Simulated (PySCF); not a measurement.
Substituent chemical shifts

Parent skeleton `[CH2:1]=[CH:2][Si:3]([OH:4])([SiH3:5])[CH:6]=[O:7]`; one hydrogen on atom 5 is replaced by X. Hydrogens on one atom are averaged.

[PySCF 2.14: σ from GIAO-PBE0/pcSseg-1; GFN2-xTB structure; no relativistic terms; one conformer; equivalent nuclei averaged; gas phase]

Chemical shifts δ = σref − σ; TMS for $^{13}$C (186.93 ppm) and $^{29}$Si (349.16 ppm) and $^{1}$H (31.72 ppm); H2O for $^{17}$O (336.08 ppm), all at this level.

Task: Give δ (ppm) for X = CONH2, CH2F, NHSiH3, OCH3, ethynyl, CN, SCH3, N=CH2, PH2.

Result: 
```
      X                          SMILES     C1     C2    Si3    O4     Si5     C6     O7  H(C1)  H(C2)
  CONH2    C=C[Si@](O)(C=O)[SiH2]C(N)=O  142.7  141.8  -25.8  16.3   -94.4  260.6  864.4   6.40   6.29
   CH2F        C=C[Si@](O)(C=O)[SiH2]CF  145.0  140.1  -23.3   3.9   -77.2  250.5  907.0   6.54   6.53
 NHSiH3  C=C[Si@@](O)(C=O)[SiH2]N[SiH3]  145.4  137.1  -36.8  19.4   -58.4  261.7  920.8   6.69   5.96
   OCH3       C=C[Si@@](O)(C=O)[SiH2]OC  143.9  140.7  -29.5   3.7   -27.8  250.4  906.6   6.46   6.53
ethynyl       C#C[SiH2][Si@](O)(C=C)C=O  144.6  139.1  -28.7   1.0  -106.0  250.3  911.5   6.51   6.58
     CN      C=C[Si@@](O)(C=O)[SiH2]C#N  147.9  143.1  -30.1   5.8  -114.6  249.2  919.0   6.83   6.41
   SCH3        C=C[Si@](O)(C=O)[SiH2]SC  144.4  139.8  -26.7   5.9   -51.9  248.2  910.5   6.47   6.43
  N=CH2      C=C[Si@@](O)(C=O)[SiH2]N=C  142.2  143.0  -32.0  17.5   -60.3  254.9  952.5   6.21   6.12
    PH2         C=C[Si@](O)(C=O)[SiH2]P  146.0  138.8  -25.3  -2.1   -99.1  250.3  909.8   6.56   6.30
```

Task: Which position responds most, and to which substituents?

Result: O7: from 864.4 ppm with CONH2 to 952.5 ppm with N=CH2.

Unscaled 17O shifts of doubly bonded oxygen tend to come out too high, by tens of ppm or more. Experimental scales use liquid or dissolved standards, which lie at an offset from isolated H2O (liquid H2O: subtract about 36 ppm).

Timing: 9 timed runs behind this (PBE0/pcSseg-1 NMR shielding; inputs of 16 to 20 atoms) needed 44 s to 2.4 min of wall time each (median 58 s), on one thread of Arm Neoverse N1 or Arm Neoverse V1. The hosts were shared, so the times are rough.
